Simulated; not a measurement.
Species: Fm2+. Configuration: [Rn] 5f12. Calculated with a radial shooting solver on a logarithmic mesh with Libxc functionals: scalar-relativistic Kohn-Sham, PBE, spin-polarised, spherical densities, finite nucleus; open shells are filled with parallel spins first (spin-orbit coupling, left out, can overturn this in heavy ions); Fermi nuclear charge, rms radius 5.89 fm (estimated from 0.836 A^(1/3) + 0.57 fm).

Unscreened Slater integrals over Kohn-Sham orbitals (hartree). They are taken over the spin-up orbitals.

\begin{tabular}{lr}
integral & value \\ \hline
F0(5f,5f) & 0.83086 \\
F2(5f,5f) & 0.40717 \\
F4(5f,5f) & 0.26452 \\
F6(5f,5f) & 0.19380 \\
F0(5f,6p) & 0.64426 \\
F2(5f,6p) & 0.27734 \\
G2(5f,6p) & 0.17927 \\
G4(5f,6p) & 0.13176 \\
F0(5f,6s) & 0.75807 \\
G3(5f,6s) & 0.23246 \\
F0(6p,6p) & 0.56605 \\
F2(6p,6p) & 0.30858 \\
F0(6p,6s) & 0.62555 \\
G1(6p,6s) & 0.37806 \\
F0(6s,6s) & 0.71864 \\
\end{tabular}

Derived for the open shells (J is the average intra-shell exchange parameter used in DFT+U). 5f: F4/F2 = 0.650, F6/F2 = 0.476, J = (286 F2 + 195 F4 + 250 F6)/6435 = 0.03364 hartree.

Cost: the run behind this took 0.28 s of wall time on one thread (processor not recorded).
